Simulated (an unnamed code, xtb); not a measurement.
Isomers of C3H7B in order of energy

4 gas-phase structures of C3H7B, from a drawn sample of its isomers (lower ones may exist). Each was relaxed with GFN2-xTB; where two conformers were screened, the lower at r2SCAN-D4/def2-SVP is listed:

A. `C=CBC`, a singlet
B. `BC(=C)C`, a singlet
C. `BCC=C`, a singlet
D. `B/C=C\C`, a singlet

Problem. Which do you expect lowest at r2SCAN-D4/def2-SVP, and how would the others follow?

Solution. Calculated order at r2SCAN-D4/def2-SVP: A (0.0), D (10.6), B (10.8), C (15.9) kcal/mol. Less than 1 kcal/mol parts D and B, so the order within that pair means little.

Energies above the lowest of each column, in kcal/mol; the last columns are at B3LYP/def2-SVP geometries (a dash: not run or not comparable):

```
structure  GFN2-xTB  HF/STO-3G  r2SCAN-D4/def2-SVP  B3LYP/def2-SVP  CCSD(T)/def2-SVP + ΔMP2/def2-TZVPP
        A       4.9        0.0                 0.0             0.0                                 0.0
        D       0.1        8.4                10.6             8.9                                 9.4
        B       0.0        8.2                10.8            10.7                                 9.8
        C       3.0       14.0                15.9            15.7                                   –
```

CCSD(T)/def2-SVP + ΔMP2/def2-TZVPP puts A lowest of those it was run on; GFN2-xTB picks B. Flexible structures stand in one conformer each, not always the lowest. Frequencies (B3LYP/def2-SVP) were run for A, B, D alone. ΔMP2 is the change of the MP2 energy from the smaller to the larger basis.

Over these structures GFN2-xTB departs from r2SCAN-D4/def2-SVP by 6.1 kcal/mol on average once a common shift is removed. The r2SCAN-D4/def2-SVP energy: about 1.4 s on a shared host (unnamed code).

Hardware for the timed runs behind this: 2 threads of Intel Xeon at 2.7 GHz. The machines were shared, and the unnamed code was a development build.
